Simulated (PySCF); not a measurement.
B(F)3(MeCN) (C₂H₃BF₃N), SMILES CC#N.FB(F)F (of its parts, which are bonded in the computed structure), neutral, multiplicity 1. Atoms are numbered in the order given.

```xyz
10

B      0.0000     0.0000    -1.1966
F      1.3152    -0.1508    -1.4557
F     -0.5270     1.2144    -1.4557
F     -0.7882    -1.0636    -1.4557
C      0.0000     0.0000     3.2326
C      0.0000     0.0000     1.7792
N      0.0000     0.0000     0.6288
H     -0.5794     0.8580     3.6049
H      1.0328     0.0728     3.6049
H     -0.4534    -0.9308     3.6049
```
Charge 0, spin multiplicity 1.

Coordinates come from a B3LYP-D3(BJ)/def2-SVP optimisation. The structure was generated by enumeration; whether it is a known compound was not checked.

These are PySCF with PBE/def2-TZVP values and carry that method's errors.

ESP charges are fitted to the potential on shells at 1.4 to 2.0 van der Waals radii. Atomic charges (e):

```tsv
atom	IAO	ESP fit	Löwdin	meta-Löwdin
B1	0.77	0.73	-1.41	0.67
F2	-0.36	-0.32	0.30	-0.33
F3	-0.36	-0.32	0.30	-0.33
F4	-0.36	-0.32	0.30	-0.33
C5	-0.47	-0.63	-0.25	-0.36
C6	0.23	0.52	-0.09	0.20
N7	-0.07	-0.35	0.36	-0.05
H8	0.21	0.23	0.17	0.18
H9	0.21	0.23	0.17	0.18
H10	0.21	0.23	0.17	0.18
```

Q: Give the Mayer and Wiberg (Löwdin basis) orders of the bonds. (Estimate from the structure and the level; the computed values follow.)

A: 
```tsv
bond	Mayer	Wiberg
B1–F2	1.17	2.02
B1–F3	1.17	2.02
B1–F4	1.17	2.02
C5–C6	0.98	1.40
B1–N7	0.51	0.76
C6–N7	2.80	3.01
C5–H8	0.94	0.86
C5–H9	0.94	0.86
C5–H10	0.94	0.86
```
